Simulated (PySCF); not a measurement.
Family: molecular n-dopants and donors. Isolated molecules, 0 K electronic values unless said otherwise. Each species was relaxed from one start; no search for lower structures was made at this level. Strings in code marks are SMILES.

The T1 excitation (TDA) from two functionals at the same geometries (B3LYP-D3(BJ)/def2-SVP), both in PySCF: PBE-D3(BJ)/def2-SVP and CAM-B3LYP-D3(BJ)/def2-SVP. Excitations are Tamm–Dancoff values on a coarser integration grid. The basis has no diffuse functions, so Rydberg states are missing or too high.

```
species                                              PBE-D3(BJ)/def2-SVP (eV)
---------------------------------------------------  ------------------------
TTF `C1=CSC(=C2SC=CS2)S1`                                                2.04
dihydrodimethylphenazine `CN1c2ccccc2N(C)c2ccccc21`                      2.68
dipyranylidene `C1=CC(=C2C=COC=C2)C=CO1`                                 1.98
```

### Question
What does CAM-B3LYP-D3(BJ)/def2-SVP give for each?

### Answer

- TTF `C1=CSC(=C2SC=CS2)S1`: 2.85
- dihydrodimethylphenazine `CN1c2ccccc2N(C)c2ccccc21`: 3.10
- dipyranylidene `C1=CC(=C2C=COC=C2)C=CO1`: 1.92
Over these rows, drawn at random from the members with no instability flagged (it was tested for open shells, ions and some series alone), PBE minus CAM-B3LYP-D3(BJ): mean -0.39 eV, from -0.81 eV to +0.06 eV.
